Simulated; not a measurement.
`C[SiH]1CO1` + `[GaH2][AsH2]` → `[AsH2][SiH]1CO1` + `[CH3][GaH2]`  (redistribution)

Program: an electronic-structure code. Geometries: PBE0-D4/def2-TZVP. ΔE: electronic, gas phase. CCSD(T)/CBS adds triple-zeta CCSD(T) − MP2 to the extrapolated MP2 energy (def2 sets, frozen cores). Functionals use def2-TZVPP. B3LYP here is the variant with VWN-RPA as its local correlation; programs differ in this. For As, Ga outer-core shells are correlated without core-valence functions, which leaves a few kJ/mol of doubt a bond. Scalar relativity is left out up to krypton.

```tsv
level	ΔE (kJ/mol)	difference from CCSD(T)/CBS
ωB97X-V	50.4	2.4
PBE0	50.7	2.7
B3LYP	52.3	4.3
HF/def2-TZVPP	61.8	13.8
MP2/def2-TZVPP	48.8	0.8
CCSD(T)/def2-TZVPP	49.3	1.3
HF/def2-QZVPP	62.0	14.0
MP2/def2-QZVPP	48.2	0.2
SCS-MP2/def2-QZVPP	48.8	0.8
MP2/CBS(def2)	47.6	-0.4
CCSD(T)/CBS	48.0	0
```

Largest T1 diagnostic among the species: 0.013.

From PBE to PBE0 (25 % exact exchange), in def2-TZVPP and without D4, ΔE moves by +3.8 kJ/mol. In def2-TZVPP, CCSD(T) changes the Hartree–Fock value by −12.5 kJ/mol (the triples alone add −2.0 kJ/mol) and MP2 changes it by −13.0 kJ/mol.

CCSD(T)/CBS has its own doubt, a few kJ/mol and more with outer-core shells, so smaller differences from it don't rank the levels.

Wall times of runs on species here (6 to 10 atoms): PBE0-D4/def2-TZVPP single point (4 runs), 1.6 to 3.1 s each on 2 to 4 threads; PBE0-D4/def2-TZVP vibrational analysis (3 runs), 51 s to 2.3 min each on 2 threads. They ran on various AMD EPYC, Arm Neoverse and Intel Xeon processors (where recorded). Some hosts were shared, so the times are rough. The program was a development build.
